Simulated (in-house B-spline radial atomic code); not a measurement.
Whole-atom quantities along the 84-electron series, configuration [Xe] 4f14 5d10 5f4 6s2. Breit and QED terms are first order and not part of the total energy; the density at the nucleus is averaged over the nuclear charge. Computed with an all-electron radial atomic-structure program (B-spline basis): Dirac-Hartree-Fock, average of the configuration, finite nuclei.

For ions that NIST doesn't list, the configuration is carried over from the isoelectronic series.

| ion | Z | E/Z² (Eh) | Σ<r²> (bohr²) | n(0)/Z³ (bohr⁻³) | Lamb diamagnetic shielding (ppm) | repulsion over attraction | Breit energy (eV) | self-energy (eV) | vacuum polarisation (eV) | Dirac less non-relativistic energy (Eh) |
| --- | --- | --- | --- | --- | --- | --- | --- | --- | --- | --- |
| Es15+ | 99 | -3.4576 | 19.559 | 9.9472 | 15829.5 | 0.1255 | 1303.24 | 1279.02 | -338.88 | -3408.62 |
| Fm16+ | 100 | ? | ? | ? | ? | ? | ? | ? | ? | ? |
| Md17+ | 101 | ? | ? | ? | ? | ? | ? | ? | ? | ? |
| No18+ | 102 | -3.5216 | 16.937 | 11.665 | 16739.1 | 0.12134 | 1457.82 | 1469.99 | -410.44 | -3953.3 |
| Lr19+ | 103 | -3.5432 | 16.192 | 12.268 | 17054.7 | 0.11995 | 1512.68 | 1539.84 | -437.46 | -4151.13 |
| Rf20+ | 104 | -3.565 | 15.499 | 12.975 | 17378.2 | 0.11854 | 1569.39 | 1613.24 | -466.66 | -4358.43 |
| Db21+ | 105 | -3.587 | 14.853 | 13.733 | 17709.4 | 0.11713 | 1627.97 | 1690.45 | -497.94 | -4575.13 |
| Sg22+ | 106 | -3.6092 | 14.25 | 14.544 | 18048.6 | 0.11571 | 1688.48 | 1771.79 | -531.47 | -4801.68 |

**Question.** Fill in the row of Fm16+.

**Answer.** E/Z² (Eh): -3.4788; Σ<r²> (bohr²): 18.612; n(0)/Z³ (bohr⁻³): 10.46; Lamb diamagnetic shielding (ppm): 16126.2; repulsion over attraction: 0.12412; Breit energy (eV): 1353.11; self-energy (eV): 1339.75; vacuum polarisation (eV): -361.07; Dirac less non-relativistic energy (Eh): -3582.03.

**Question.** Fill in the row of Md17+.

**Answer.** E/Z² (Eh): -3.5001; Σ<r²> (bohr²): 17.741; n(0)/Z³ (bohr⁻³): 11.043; Lamb diamagnetic shielding (ppm): 16429.4; repulsion over attraction: 0.12274; Breit energy (eV): 1404.63; self-energy (eV): 1403.35; vacuum polarisation (eV): -384.93; Dirac less non-relativistic energy (Eh): -3763.55.

**Question.** With what power of Z does the column «vacuum polarisation (eV)» change over this range?

**Answer.** A fit of the logarithm of its size against log Z from Z = 99 to 106 has slope 6.58.

Time and hardware: 16 timed runs behind this took 0.08 to 2.1 s of wall time each (median 0.66 s), on one thread (processor not recorded).
